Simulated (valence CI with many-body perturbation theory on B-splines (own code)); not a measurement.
## Lv¹¹⁺: E2, M1 decay

Computed by configuration interaction combined with many-body perturbation theory (CI+MBPT): five valence electrons over a frozen Dirac-Fock core [Rn] 5f14, radial functions for each j: 7 s, 7 p, 8 d, 6 f, 4 g, 1 h, with the one-electron correlation potential Σ1, the two-electron term Σ2, the three-electron term Σ3, Breit, model QED; selected CI, second order for the rest, scaled by the run's own slope (own B-spline code, finite nucleus).

No measured spectrum was set against this ion. As an estimate, terms of the open shell hold to 2 to 4 % of their energy, and close levels can change places. Among the levels kept, up to 1200 cm⁻¹ of a level comes from second order outside the variational space, and about a tenth of that is noise between levels of different J, which matters for small intervals. Excitations out of the core, of the other parity, are not computed and may begin above about 45.6 eV (a cautious bound); beyond it only levels of the ground parity were kept, without lifetimes. The start configuration was taken from a lighter ion of the sequence.

Lines 1 to 50 of 120 in falling wavelength, among levels below 367760 cm⁻¹, chosen from the decays that carry over 1 % of a level's rate. Wavelengths and rates use the calculated energies, so an error of 2000 cm⁻¹ moves a line at 26580 Å by 53 % and its rate by three times that or more. Electric multipoles are in the length gauge, E1 and E2 with the static RPA response of the core. S is in atomic units (e²a₀⁴ for E2 and M2, e²a₀⁶ for E3), for M1 in squared Bohr magnetons. Weak lines are less certain than strong ones. Lines between different terms over intervals too small for the method are left out, as are lines whose strength nearly cancels.

Levels are named by their leading jj configuration (3d3/2^4 stands for four electrons in 3d with j = 3/2), which in mixed levels can hold well under half, so a name can repeat and another be missing. Letters in brackets count levels of one name in rising energy.

```
λ vac (Å)                        Upper                        Lower  Type   A (s⁻¹)  S (a.u.)
    26580      (6d3/2^3 6d5/2^2) J=9/2     (6d3/2^3 6d5/2^2) J=11/2    M1  4.82e-01  3.36e+00
    25930     (6d3/2^3 6d5/2^2) J=11/2  (6d3/2^3 6d5/2^2) J=7/2 [a]    E2  3.30e-07  4.14e-02
    15870  (6d3/2^3 6d5/2^2) J=7/2 [b]  (6d3/2^3 6d5/2^2) J=5/2 [b]    M1  1.67e+00  1.98e+00
    13120      (6d3/2^3 6d5/2^2) J=9/2  (6d3/2^3 6d5/2^2) J=7/2 [a]    M1  4.78e+00  4.01e+00
    11920  (6d3/2^3 6d5/2^2) J=5/2 [b]  (6d3/2^3 6d5/2^2) J=3/2 [a]    M1  5.10e+00  1.92e+00
     9533      (6d3/2^3 6d5/2^2) J=1/2  (6d3/2^3 6d5/2^2) J=3/2 [a]    M1  2.88e+01  1.85e+00
     7386  (6d3/2^3 6d5/2^2) J=7/2 [a]  (6d3/2^3 6d5/2^2) J=5/2 [a]    M1  2.46e+01  2.94e+00
     6269  (6d3/2^3 6d5/2^2) J=7/2 [b]  (6d3/2^3 6d5/2^2) J=7/2 [a]    M1  8.41e+00  6.15e-01
     5733  (6d3/2^2 6d5/2^3) J=1/2 [b]  (6d3/2^2 6d5/2^3) J=3/2 [a]    M1  5.67e+01  7.92e-01
     5408  (6d3/2^2 6d5/2^3) J=7/2 [b]  (6d3/2^2 6d5/2^3) J=7/2 [a]    M1  1.73e+01  8.12e-01
     5261  (6d3/2^2 6d5/2^3) J=9/2 [c]  (6d3/2^2 6d5/2^3) J=9/2 [b]    M1  4.48e+01  2.42e+00
     5171  (6d3/2^3 6d5/2^2) J=3/2 [b]      (6d3/2^3 6d5/2^2) J=1/2    M1  7.99e+00  1.64e-01
     4665  (6d3/2^3 6d5/2^2) J=3/2 [b]  (6d3/2^3 6d5/2^2) J=5/2 [b]    M1  2.33e+01  3.51e-01
     4312  (6d3/2^3 6d5/2^2) J=5/2 [b]  (6d3/2^3 6d5/2^2) J=5/2 [a]    M1  1.15e+02  2.05e+00
     4206  (6d3/2^2 6d5/2^3) J=3/2 [c]  (6d3/2^2 6d5/2^3) J=1/2 [b]    M1  3.37e+01  3.72e-01
     3937  (6d3/2^2 6d5/2^3) J=1/2 [a]  (6d3/2^3 6d5/2^2) J=3/2 [b]    M1  1.44e+02  6.50e-01
     3440  (6d3/2^2 6d5/2^3) J=3/2 [a]  (6d3/2^3 6d5/2^2) J=3/2 [b]    M1  8.82e+01  5.32e-01
     3359  (6d3/2^2 6d5/2^3) J=5/2 [b]  (6d3/2^3 6d5/2^2) J=3/2 [b]    M1  1.12e+02  9.48e-01
     3353  (6d3/2^3 6d5/2^2) J=3/2 [b]  (6d3/2^3 6d5/2^2) J=3/2 [a]    M1  5.44e+01  3.04e-01
     3318  (6d3/2^2 6d5/2^3) J=3/2 [c]  (6d3/2^2 6d5/2^3) J=5/2 [c]    M1  6.96e+01  3.77e-01
     3253  (6d3/2^2 6d5/2^3) J=3/2 [b]  (6d3/2^2 6d5/2^3) J=5/2 [a]    M1  2.95e+01  1.51e-01
     2561  (6d3/2^2 6d5/2^3) J=9/2 [a]  (6d3/2^3 6d5/2^2) J=7/2 [b]    M1  3.32e+02  2.07e+00
     2490  (6d3/2^2 6d5/2^3) J=5/2 [c]  (6d3/2^3 6d5/2^2) J=3/2 [b]    M1  7.54e+02  2.59e+00
     2435  (6d3/2^2 6d5/2^3) J=5/2 [a]  (6d3/2^3 6d5/2^2) J=3/2 [a]    M1  9.92e+01  3.19e-01
     2414  (6d3/2^2 6d5/2^3) J=7/2 [a]  (6d3/2^3 6d5/2^2) J=5/2 [b]    M1  5.83e+02  2.43e+00
     2362  (6d3/2^2 6d5/2^3) J=5/2 [a]  (6d3/2^3 6d5/2^2) J=7/2 [a]    M1  4.31e+02  1.26e+00
     2353  (6d3/2^3 6d5/2^2) J=5/2 [a]        (6d3/2^4 6d5/2) J=5/2    M1  2.79e+03  8.09e+00
     2311  (6d3/2^2 6d5/2^3) J=5/2 [d]  (6d3/2^2 6d5/2^3) J=5/2 [b]    M1  1.69e+02  4.64e-01
     2301  (6d3/2^2 6d5/2^3) J=7/2 [a]      (6d3/2^3 6d5/2^2) J=9/2    M1  7.94e+02  2.87e+00
     2274  (6d3/2^2 6d5/2^3) J=5/2 [d]  (6d3/2^2 6d5/2^3) J=3/2 [a]    M1  1.10e+02  2.87e-01
     2241  (6d3/2^3 6d5/2^2) J=3/2 [b]  (6d3/2^3 6d5/2^2) J=5/2 [a]    M1  4.93e+01  8.22e-02
     2235  (6d3/2^2 6d5/2^3) J=1/2 [a]      (6d3/2^3 6d5/2^2) J=1/2    M1  1.45e+03  1.20e+00
     2227  (6d3/2^2 6d5/2^3) J=5/2 [b]  (6d3/2^3 6d5/2^2) J=7/2 [b]    M1  3.92e+02  9.63e-01
     2151     (6d3/2^2 6d5/2^3) J=11/2      (6d3/2^3 6d5/2^2) J=9/2    M1  3.74e+02  1.66e+00
     2150  (6d3/2^2 6d5/2^3) J=1/2 [b]  (6d3/2^3 6d5/2^2) J=3/2 [b]    M1  6.45e+01  4.75e-02
     2137    (6d3/2 6d5/2^4) J=7/2 [a]  (6d3/2^2 6d5/2^3) J=5/2 [c]    M1  5.56e+02  1.61e+00
     2066  (6d3/2^2 6d5/2^3) J=3/2 [a]      (6d3/2^3 6d5/2^2) J=1/2    M1  2.72e+02  3.56e-01
     2054    (6d3/2 6d5/2^4) J=7/2 [a]  (6d3/2^2 6d5/2^3) J=9/2 [b]    M1  5.06e+02  1.30e+00
     2002    (6d3/2 6d5/2^4) J=5/2 [a]  (6d3/2^2 6d5/2^3) J=3/2 [a]    M1  6.48e+02  1.16e+00
     1990     (6d3/2^2 6d5/2^3) J=11/2     (6d3/2^3 6d5/2^2) J=11/2    M1  2.13e+03  7.46e+00
     1980  (6d3/2^2 6d5/2^3) J=3/2 [a]  (6d3/2^3 6d5/2^2) J=5/2 [b]    M1  1.20e+03  1.38e+00
     1957  (6d3/2^2 6d5/2^3) J=7/2 [a]  (6d3/2^3 6d5/2^2) J=7/2 [a]    M1  1.31e+03  2.92e+00
     1955  (6d3/2^2 6d5/2^3) J=9/2 [a]     (6d3/2^3 6d5/2^2) J=11/2    M1  8.08e+02  2.24e+00
     1953  (6d3/2^2 6d5/2^3) J=5/2 [b]  (6d3/2^3 6d5/2^2) J=5/2 [b]    M1  1.41e+03  2.33e+00
     1885  (6d3/2^2 6d5/2^3) J=5/2 [d]  (6d3/2^2 6d5/2^3) J=7/2 [a]    M1  8.94e+02  1.33e+00
     1872  (6d3/2^2 6d5/2^3) J=9/2 [b]  (6d3/2^3 6d5/2^2) J=7/2 [b]    M1  3.90e+02  9.50e-01
     1865  (6d3/2^2 6d5/2^3) J=7/2 [b]  (6d3/2^3 6d5/2^2) J=7/2 [b]    M1  3.35e+02  6.43e-01
     1818  (6d3/2^2 6d5/2^3) J=9/2 [a]  (6d3/2^3 6d5/2^2) J=7/2 [a]    M1  1.26e+03  2.81e+00
     1811  (6d3/2^2 6d5/2^3) J=1/2 [a]  (6d3/2^3 6d5/2^2) J=3/2 [a]    M1  2.85e+03  1.25e+00
     1809  (6d3/2^2 6d5/2^3) J=5/2 [c]  (6d3/2^3 6d5/2^2) J=7/2 [b]    M1  1.24e+03  1.64e+00
```

The calculation behind this took 19 min of wall time on one thread of Intel Xeon at 2.3 GHz. The host was shared with other jobs, which can slow a run.
